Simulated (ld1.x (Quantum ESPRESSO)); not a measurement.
**dysprosium (Dy): TM pseudisation with PBEsol, scalar-relativistic reference atom.**

ld1.x (Quantum ESPRESSO) 7.5 was run on this input:

```
&input
   title='Dy', zed=66., rel=1, dft='PBESOL', iswitch=3,
   config='[Xe] 4f10 5d0 6s1 6p0',
   nld=4, rlderiv=3.95, eminld=-6.0, emaxld=5.0, deld=0.02
 /
 &inputp
   pseudotype=2, tm=.true., lloc=0,
   nlcc=.false.,
   file_pseudopw='Dy.UPF', file_wfcaegen='ae.wfc', file_wfcncgen='nc.wfc', file_beta='beta', file_chi='chi'
 /
4
5P  2  1   6.00   0.00  2.10  2.10  0.0
5D  3  2   0.00   0.00  3.65  3.65  0.0
4F  4  3  10.00   0.00  0.90  0.90  0.0
5S  1  0   2.00   0.00  1.80  1.80  0.0
 &test
   configts(1)='4f10 5s2 5p6 5d0 6s1 6p0'
 /
```

Command:

```bash
ld1.x < Dy.in > Dy.out
```

Output (shortened: banner, matrices, multipoles, cross overlaps and the repeated all-electron block are left out):

```
Program LD1 v.7.5
     --------------------------- All-electron run ----------------------------

     Dy
     scalar relativistic calculation

     atomic number is 66.00
     dft =PBESOL   lsd =0 sic =0 latt =0  beta=0.20 tr2=1.0E-14
     Exchange-correlation= PBESOL
                           (   1   4  10   8   0   0   0)
     mesh =1265 r(mesh) = 100.51885 a.u. xmin = -7.00 dx = 0.01250
     1 Ry =  13.60569312 eV, c = 137.03599908

     n l     nl                  e(Ry)          e(Ha)          e(eV)
     1 0     1S 1( 2.00)     -3943.0188     -1971.5094    -53647.5036
     2 0     2S 1( 2.00)      -657.0198      -328.5099     -8939.2093
     2 1     2P 1( 6.00)      -583.0597      -291.5298     -7932.9311
     3 0     3S 1( 2.00)      -146.5944       -73.2972     -1994.5178
     3 1     3P 1( 6.00)      -123.8943       -61.9472     -1685.6681
     4 0     4S 1( 2.00)       -29.3534       -14.6767      -399.3731
     4 1     4P 1( 6.00)       -21.8808       -10.9404      -297.7039
     3 2     3D 1(10.00)       -94.7023       -47.3511     -1288.4898
     5 0     5S 1( 2.00)        -4.0771        -2.0385       -55.4714
     5 1     5P 1( 6.00)        -2.3426        -1.1713       -31.8734
     4 2     4D 1(10.00)       -11.7099        -5.8549      -159.3207
     4 3     4F 1(10.00)        -0.7051        -0.3526        -9.5936
     5 2     5D 1( 0.00)        -0.5055        -0.2528        -6.8783
     6 0     6S 1( 1.00)        -0.6493        -0.3247        -8.8348
     6 1     6P 1( 0.00)        -0.3959        -0.1980        -5.3871

     final scf error:  5.1E-15 reached in  28 iterations

     Etot =  -24306.027396 Ry,  -12153.013698 Ha, -330700.349786 eV

     Ekin =   26223.593881 Ry,   13111.796941 Ha,  356790.170932 eV
     Encl =  -59462.758449 Ry,  -29731.379225 Ha, -809032.043706 eV
     Eh   =    9450.793328 Ry,    4725.396664 Ha,  128584.593794 eV
     Exc  =    -517.656156 Ry,    -258.828078 Ha,   -7043.070805 eV

     normalization and overlap integrals

     s(1S/1S) =  1.000000  <r> =   0.0211  <r2> =    0.0006  r(max) =   0.0134
     s(2S/2S) =  1.000000  <r> =   0.0898  <r2> =    0.0095  r(max) =   0.0760
     s(2P/2P) =  1.000000  <r> =   0.0795  <r2> =    0.0077  r(max) =   0.0614
     s(3S/3S) =  1.000000  <r> =   0.2346  <r2> =    0.0629  r(max) =   0.2145
     s(3P/3P) =  1.000000  <r> =   0.2335  <r2> =    0.0632  r(max) =   0.2118
     s(4S/4S) =  1.000000  <r> =   0.5300  <r2> =    0.3172  r(max) =   0.4955
     s(4P/4P) =  1.000000  <r> =   0.5618  <r2> =    0.3592  r(max) =   0.5145
     s(3D/3D) =  1.000000  <r> =   0.2121  <r2> =    0.0529  r(max) =   0.1734
     s(5S/5S) =  1.000000  <r> =   1.3007  <r2> =    1.9063  r(max) =   1.1593
     s(5P/5P) =  1.000000  <r> =   1.5425  <r2> =    2.7109  r(max) =   1.3302
     s(4D/4D) =  1.000000  <r> =   0.6100  <r2> =    0.4321  r(max) =   0.5341
     s(4F/4F) =  1.000000  <r> =   0.8746  <r2> =    1.0564  r(max) =   0.5408
     s(5D/5D) =  1.000000  <r> =   2.7850  <r2> =    9.3923  r(max) =   2.0094
     s(6S/6S) =  1.000000  <r> =   3.7054  <r2> =   15.4568  r(max) =   3.2312
     s(6P/6P) =  1.000000  <r> =   4.8060  <r2> =   26.0294  r(max) =   4.2011

     ------------------------ End of All-electron run ------------------------

     --------------------- Generating NC pseudopotential ---------------------

      Generating local pot.: lloc=0, matching radius rcloc =   1.8000

      Wfc   5P  rcut= 2.086  Using Troullier-Martins method

      Wfc   5D  rcut= 3.616  Using Troullier-Martins method

      Wfc   4F  rcut= 0.892  Using Troullier-Martins method

     ------------------- End of pseudopotential generation -------------------

     Computing logarithmic derivative in   3.97138
     Computing logarithmic derivative in   3.97138
     Computing the partial wave expansion
       no projector for channel:   0
     R is outside the sphere for l=    1 j= 0.00
     R is outside the sphere for l=    2 j= 0.00
     R is outside the sphere for l=    3 j= 0.00

     ---------------------- Testing the pseudopotential ----------------------

     Dy
     scalar relativistic calculation

     atomic number is 66.00   valence charge is 20.00
     dft =PBESOL   lsd =0 sic =0 latt =0  beta=0.20 tr2=1.0E-14
     mesh =1265 r(mesh) = 100.51885 xmin = -7.00 dx = 0.01250

     n l     nl             e AE (Ry)        e PS (Ry)    De AE-PS (Ry)
     4 3     4F   1(10.00)       -0.70512       -0.70494       -0.00018
     1 0     5S   1( 2.00)       -4.07707       -4.07707        0.00000
     2 1     5P   1( 6.00)       -2.34265       -2.34265        0.00000
     3 2     5D   1( 0.00)       -0.50555       -0.50555        0.00000
     2 0     6S   1( 1.00)       -0.64934       -0.68235        0.03301  !
     3 1     6P   1( 0.00)       -0.39595       -0.39802        0.00208

     eps = 3.6E-16  iter =105

     Etot =  -24306.027396 Ry,  -12153.013698 Ha, -330700.349786 eV
     Etotps =  -294.644256 Ry,    -147.322128 Ha,   -4008.839334 eV

     Ekin =     386.781755 Ry,     193.390877 Ha,    5262.433861 eV
     Encl =    -594.198585 Ry,    -297.099293 Ha,   -8084.483602 eV
     Ehrt =     273.769704 Ry,     136.884852 Ha,    3724.826584 eV
     Ecxc =     -29.244823 Ry,     -14.622412 Ha,    -397.896090 eV
     Epseu=    -331.752307 Ry,    -165.876154 Ha,   -4513.720087 eV

     ---------------------- End of pseudopotential test ----------------------
```

Generation and configuration tests took about 3.5 s on one core of a shared server CPU.

Transferability test of the new file with ld1.x, input:

```
&input
   title='Dy', zed=66., rel=1, dft='PBESOL', iswitch=2,
   config='[Xe] 4f10 5d0 6s1 6p0'
 /
 &test
   file_pseudo='Dy.UPF', nconf=8,
   configts(1)='4f10 5s2 5p6 5d0 6s1 6p0',
   configts(2)='4f10 5s2 5p6 5d0 6s2 6p0',
   configts(3)='4f10 5s2 5p6 5d0 6s0 6p0',
   configts(4)='4f9 5s2 5p6 5d0 6s0 6p0',
   configts(5)='4f10 5s2 5p6 5d0.5 6s1.5 6p0',
   configts(6)='4f10 5s2 5p6 5d0 6s1 6p1',
   configts(7)='4f11 5s2 5p6 5d0 6s0 6p0',
   configts(8)='4f10 5s2 5p5 5d0 6s2 6p0'
 /
```

```bash
ld1.x < Dy.test.in > Dy.test.out
```

Pseudopotential blocks of its output, shortened (energy terms left out; the distinct warnings before each block abridged to one line each):

```
     Warning: convergence not achieved
     ---------------------- Testing the pseudopotential ----------------------

     n l     nl             e AE (Ry)        e PS (Ry)    De AE-PS (Ry)
     4 3     4F   1(10.00)       -0.70512       -0.70494       -0.00018
     1 0     5S   1( 2.00)       -4.07707       -4.07707        0.00000
     2 1     5P   1( 6.00)       -2.34265       -2.34265        0.00000
     3 2     5D   1( 0.00)       -0.50555       -0.50555        0.00000
     2 0     6S   1( 1.00)       -0.64934       -0.68235        0.03301  !
     3 1     6P   1( 0.00)       -0.39595       -0.39802        0.00208

     eps = 7.8E-13  iter =201

     Etot =  -24306.027396 Ry,  -12153.013698 Ha, -330700.349786 eV
     Etotps =  -294.644257 Ry,    -147.322128 Ha,   -4008.839335 eV

     ---------------------- End of pseudopotential test ----------------------

          ---------------------- Testing the pseudopotential ----------------------

     n l     nl             e AE (Ry)        e PS (Ry)    De AE-PS (Ry)
     4 3     4F   1(10.00)       -0.23166       -0.21330       -0.01835  !
     1 0     5S   1( 2.00)       -3.59836       -3.58078       -0.01758  !
     2 1     5P   1( 6.00)       -1.86513       -1.84818       -0.01695  !
     3 2     5D   1( 0.00)       -0.08735       -0.07812       -0.00923  !
     2 0     6S   1( 2.00)       -0.27664       -0.29364        0.01699  !
     3 1     6P   1( 0.00)       -0.08383       -0.08112       -0.00271

     eps = 6.0E-15  iter = 20

     Etot =  -24306.486801 Ry,  -12153.243401 Ha, -330706.600317 eV
     Etotps =  -295.128310 Ry,    -147.564155 Ha,   -4015.425220 eV
     dEtot_ae =      -0.459406 Ry
     dEtot_ps =      -0.484054 Ry,   Delta E=       0.024648 Ry

     ---------------------- End of pseudopotential test ----------------------

          Warning: convergence not achieved
     ---------------------- Testing the pseudopotential ----------------------

     n l     nl             e AE (Ry)        e PS (Ry)    De AE-PS (Ry)
     4 3     4F   1(10.00)       -1.25710       -1.28596        0.02886  !
     1 0     5S   1( 2.00)       -4.63593       -4.66187        0.02594  !
     2 1     5P   1( 6.00)       -2.89718       -2.92121        0.02403  !
     3 2     5D   1( 0.00)       -0.99155       -1.00765        0.01610  !
     2 0     6S   1( 0.00)       -1.05342       -1.11287        0.05945  !
     3 1     6P   1( 0.00)       -0.73338       -0.74818        0.01480  !

     eps = 5.3E-12  iter =201

     Etot =  -24305.178124 Ry,  -12152.589062 Ha, -330688.794851 eV
     Etotps =  -293.749608 Ry,    -146.874804 Ha,   -3996.667018 eV
     dEtot_ae =       0.849272 Ry
     dEtot_ps =       0.894649 Ry,   Delta E=      -0.045377 Ry

     ---------------------- End of pseudopotential test ----------------------

          Warning: convergence not achieved
     ---------------------- Testing the pseudopotential ----------------------

     n l     nl             e AE (Ry)        e PS (Ry)    De AE-PS (Ry)
     4 3     4F   1( 9.00)       -2.55299       -2.59888        0.04588  !
     1 0     5S   1( 2.00)       -5.75938       -5.79106        0.03168  !
     2 1     5P   1( 6.00)       -3.94463       -3.96723        0.02260  !
     3 2     5D   1( 0.00)       -1.82387       -1.82049       -0.00339
     2 0     6S   1( 0.00)       -1.68383       -1.79332        0.10949  !
     3 1     6P   1( 0.00)       -1.26940       -1.29097        0.02157  !

     eps = 2.5E-11  iter =201

     Etot =  -24303.289198 Ry,  -12151.644599 Ha, -330663.094705 eV
     Etotps =  -291.826743 Ry,    -145.913372 Ha,   -3970.505113 eV
     dEtot_ae =       2.738198 Ry
     dEtot_ps =       2.817513 Ry,   Delta E=      -0.079315 Ry

     ---------------------- End of pseudopotential test ----------------------

          Warning: convergence not achieved
     ---------------------- Testing the pseudopotential ----------------------

     n l     nl             e AE (Ry)        e PS (Ry)    De AE-PS (Ry)
     4 3     4F   1(10.00)       -0.19994       -0.19624       -0.00370
     1 0     5S   1( 2.00)       -3.56342       -3.55810       -0.00532  !
     2 1     5P   1( 6.00)       -1.83278       -1.82668       -0.00610  !
     3 2     5D   1( 0.50)       -0.07268       -0.06942       -0.00326
     2 0     6S   1( 1.50)       -0.26692       -0.28738        0.02046  !
     3 1     6P   1( 0.00)       -0.08143       -0.08147        0.00004

     eps = 1.1E-12  iter =201

     Etot =  -24306.390896 Ry,  -12153.195448 Ha, -330705.295455 eV
     Etotps =  -295.019878 Ry,    -147.509939 Ha,   -4013.949919 eV
     dEtot_ae =      -0.363500 Ry
     dEtot_ps =      -0.375621 Ry,   Delta E=       0.012121 Ry

     ---------------------- End of pseudopotential test ----------------------

          Warning: convergence not achieved
     ---------------------- Testing the pseudopotential ----------------------

     n l     nl             e AE (Ry)        e PS (Ry)    De AE-PS (Ry)
     4 3     4F   1(10.00)       -0.33732       -0.33674       -0.00058
     1 0     5S   1( 2.00)       -3.70806       -3.70665       -0.00141
     2 1     5P   1( 6.00)       -1.97366       -1.97187       -0.00179
     3 2     5D   1( 0.00)       -0.16317       -0.16251       -0.00066
     2 0     6S   1( 1.00)       -0.33475       -0.36159        0.02683  !
     3 1     6P   1( 1.00)       -0.13152       -0.13435        0.00283

     eps = 4.8E-12  iter =201

     Etot =  -24306.288826 Ry,  -12153.144413 Ha, -330703.906721 eV
     Etotps =  -294.908450 Ry,    -147.454225 Ha,   -4012.433875 eV
     dEtot_ae =      -0.261430 Ry
     dEtot_ps =      -0.264194 Ry,   Delta E=       0.002764 Ry

     ---------------------- End of pseudopotential test ----------------------

          ---------------------- Testing the pseudopotential ----------------------

     n l     nl             e AE (Ry)        e PS (Ry)    De AE-PS (Ry)
     4 3     4F   1(11.00)       -0.26459       -0.28220        0.01761  !
     1 0     5S   1( 2.00)       -3.72131       -3.74339        0.02207  !
     2 1     5P   1( 6.00)       -2.03416       -2.05673        0.02256  !
     3 2     5D   1( 0.00)       -0.34200       -0.35914        0.01714  !
     2 0     6S   1( 0.00)       -0.53565       -0.56799        0.03234  !
     3 1     6P   1( 0.00)       -0.31723       -0.32798        0.01075  !

     eps = 2.4E-15  iter =140

     Etot =  -24305.904896 Ry,  -12152.952448 Ha, -330698.683090 eV
     Etotps =  -294.497732 Ry,    -147.248866 Ha,   -4006.845772 eV
     dEtot_ae =       0.122500 Ry
     dEtot_ps =       0.146524 Ry,   Delta E=      -0.024024 Ry

     ---------------------- End of pseudopotential test ----------------------

          Warning: convergence not achieved
     ---------------------- Testing the pseudopotential ----------------------

     n l     nl             e AE (Ry)        e PS (Ry)    De AE-PS (Ry)
     4 3     4F   1(10.00)       -1.07448       -1.03225       -0.04222  !
     1 0     5S   1( 2.00)       -4.43788       -4.40751       -0.03037  !
     2 1     5P   1( 5.00)       -2.66779       -2.64323       -0.02456  !
     3 2     5D   1( 0.00)       -0.70409       -0.68301       -0.02108  !
     2 0     6S   1( 2.00)       -0.76752       -0.80102        0.03350  !
     3 1     6P   1( 0.00)       -0.47104       -0.46687       -0.00417

     eps = 6.4E-12  iter =201

     Etot =  -24304.233343 Ry,  -12152.116672 Ha, -330675.940459 eV
     Etotps =  -292.892811 Ry,    -146.446406 Ha,   -3985.009711 eV
     dEtot_ae =       1.794052 Ry
     dEtot_ps =       1.751445 Ry,   Delta E=       0.042607 Ry

     ---------------------- End of pseudopotential test ----------------------
```
